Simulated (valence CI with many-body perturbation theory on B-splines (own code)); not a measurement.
Forbidden lines of Cm89+

Level of theory: relativistic CI+MBPT: five valence electrons over a frozen Dirac-Fock core [He], a basis of 9 s, 9 p, 8 d, 6 f, 3 g, 1 h functions for each j, with the one-electron correlation potential Σ1, the two-electron term Σ2, the three-electron term Σ3, Breit, model QED; selected CI, second order for the rest (own B-spline code, finite nucleus).

No measured spectrum was set against this ion. As an estimate, large intervals hold to a few tenths of a per cent, small ones and those within an open d or f shell to about a per cent. Among the levels kept, up to 1400 cm⁻¹ of a level comes from second order outside the variational space, and about a tenth of that is noise between levels of different J, which matters for small intervals.

Lines 51 to 75 of 75 in falling wavelength, among levels below 178410 × 10³ cm⁻¹, chosen from the decays that carry over 1 % of a level's rate. Wavelengths and rates use the calculated energies. Electric multipoles are in the length gauge, E1 and E2 with the static RPA response of the core. S is in atomic units (e²a₀⁴ for E2 and M2, e²a₀⁶ for E3), for M1 in squared Bohr magnetons. Weak lines are less certain than strong ones. Lines between different terms over intervals too small for the method are left out, as are lines whose strength nearly cancels. The highest levels of a list are the least certain.

Levels are named by their leading jj configuration (3d3/2^4 stands for four electrons in 3d with j = 3/2), which in mixed levels can hold well under half, so a name can repeat and another be missing. Letters in brackets count levels of one name in rising energy.

```
λ vac (nm)                               Upper                       Lower  Type   A (s⁻¹)  S (a.u.)
   0.07590  (2s^2 2p1/2 2p3/2 3p3/2) J=1/2 [b]  (2s^2 2p1/2 2p3/2^2) J=3/2    E2  4.74e+12  2.13e-06
   0.07448      (2s 2p1/2^2 2p3/2 3d5/2) J=9/2  (2s 2p1/2^2 2p3/2^2) J=5/2    M2  6.43e+11  1.32e-06
   0.07448      (2s 2p1/2^2 2p3/2 3d5/2) J=9/2  (2s 2p1/2^2 2p3/2^2) J=5/2    E3  4.21e+10  1.70e-07
   0.07424  (2s^2 2p1/2 2p3/2 3d5/2) J=7/2 [a]  (2s^2 2p1/2 2p3/2^2) J=3/2    M2  4.13e+11  6.66e-07
   0.07422      (2s^2 2p1/2 2p3/2 3d5/2) J=9/2  (2s^2 2p1/2 2p3/2^2) J=5/2    M2  6.44e+11  1.29e-06
   0.07422      (2s^2 2p1/2 2p3/2 3d5/2) J=9/2  (2s^2 2p1/2 2p3/2^2) J=5/2    E3  4.29e+10  1.69e-07
   0.05869  (2s^2 2p1/2 2p3/2 3p3/2) J=5/2 [a]  (2s^2 2p1/2^2 2p3/2) J=3/2    E2  1.45e+12  5.41e-07
   0.05869  (2s^2 2p1/2 2p3/2 3p3/2) J=5/2 [a]  (2s^2 2p1/2^2 2p3/2) J=3/2    M1  5.15e+11  2.31e-02
   0.05868  (2s^2 2p1/2 2p3/2 3p3/2) J=1/2 [a]  (2s^2 2p1/2^2 2p3/2) J=3/2    E2  3.23e+12  4.02e-07
   0.05866  (2s^2 2p1/2 2p3/2 3p3/2) J=3/2 [a]  (2s^2 2p1/2^2 2p3/2) J=3/2    E2  6.26e+12  1.55e-06
   0.05865      (2s^2 2p1/2 2p3/2 3p3/2) J=7/2  (2s^2 2p1/2^2 2p3/2) J=3/2    E2  7.16e+12  3.55e-06
   0.05856  (2s^2 2p1/2 2p3/2 3p3/2) J=3/2 [b]  (2s^2 2p1/2^2 2p3/2) J=3/2    E2  7.03e+11  1.73e-07
   0.05856  (2s^2 2p1/2 2p3/2 3p3/2) J=3/2 [b]  (2s^2 2p1/2^2 2p3/2) J=3/2    M1  5.53e+11  1.65e-02
   0.05853  (2s^2 2p1/2 2p3/2 3p3/2) J=5/2 [b]  (2s^2 2p1/2^2 2p3/2) J=3/2    E2  5.62e+12  2.07e-06
   0.05843  (2s^2 2p1/2 2p3/2 3p3/2) J=1/2 [b]  (2s^2 2p1/2^2 2p3/2) J=3/2    E2  3.20e+12  3.89e-07
   0.05816          (2s^2 2p1/2^2 4p1/2) J=1/2  (2s^2 2p1/2^2 2p3/2) J=3/2    E2  4.23e+12  5.02e-07
   0.05745  (2s^2 2p1/2 2p3/2 3d5/2) J=7/2 [a]  (2s^2 2p1/2^2 2p3/2) J=3/2    M2  7.01e+11  3.13e-07
   0.05738      (2s^2 2p1/2 2p3/2 3d5/2) J=9/2  (2s^2 2p1/2^2 2p3/2) J=3/2    E3  1.41e+11  9.16e-08
   0.05701  (2s 2p1/2^2 2p3/2 3d3/2) J=5/2 [a]  (2s^2 2p1/2^2 2p3/2) J=3/2    E2  2.51e+13  8.10e-06
   0.05698      (2s 2p1/2^2 2p3/2 3d3/2) J=7/2  (2s^2 2p1/2^2 2p3/2) J=3/2    E2  4.19e+13  1.80e-05
   0.05667  (2s 2p1/2^2 2p3/2 3d3/2) J=3/2 [b]  (2s^2 2p1/2^2 2p3/2) J=3/2    E2  3.25e+13  6.77e-06
   0.05666  (2s 2p1/2^2 2p3/2 3d3/2) J=5/2 [b]  (2s^2 2p1/2^2 2p3/2) J=3/2    E2  2.57e+13  8.03e-06
   0.05662  (2s 2p1/2^2 2p3/2 3d3/2) J=1/2 [b]  (2s^2 2p1/2^2 2p3/2) J=3/2    E2  4.23e+13  4.39e-06
   0.05656          (2s^2 2p1/2^2 4p3/2) J=3/2  (2s^2 2p1/2^2 2p3/2) J=3/2    E2  1.58e+12  3.26e-07
   0.05605      (2s 2p1/2^2 2p3/2 3d5/2) J=3/2  (2s^2 2p1/2^2 2p3/2) J=3/2    E2  7.77e+13  1.54e-05
```

The run behind this took 2.7 min on one thread of AMD EPYC 7R43 (Zen 3). The host was shared with other jobs.
